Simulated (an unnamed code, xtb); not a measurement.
One start relaxed at several levels (xtb for GFN2-xTB, else the unnamed code in def2-TZVP; the unnamed code runs restricted): Si(OH)4 (intended: SMILES O[Si](O)(O)O), torsions set: O1-Si2-O3-H7 = -60 deg, O1-Si2-O4-H8 = -60 deg.

```xyz
9

O     -1.3091     0.1314    -0.7547
Si     0.1177    -0.0652    -0.0041
O     -0.1898    -0.0659     1.5916
O      0.7638    -1.4388    -0.5853
O      1.2119     1.1069    -0.2631
H     -1.9365     0.7463    -0.3851
H     -0.5937     0.7060     1.9765
H      0.2830    -2.2530    -0.4696
H      1.6526     1.1323    -1.1061
```
Charge 0, spin multiplicity 1.

Bonds are judged by distance (1.2 times the sum of covalent radii, 1.32 for bridging hydrogen, 1.5 where pieces are held stiffly; atoms across a flat four-ring of two O, N, S or halogen bridges, and doubly bridged s-block atoms, are not joined).

```csv
level,first stationary point,lowering from it (kcal/mol),final structure,point group,O–Si bonds (Å),O–H bonds (Å),lowest mode (cm⁻¹),"rough cost (core-s, shared machine)"
GFN2-xTB,minimum,0.0,same bonds,S4,1.625,0.952,203,-
PBE,minimum,0.0,same bonds,S4,1.649,0.970,187,200
B3LYP (VWN5),minimum,0.0,same bonds,S4,1.636,0.961,194,300
```
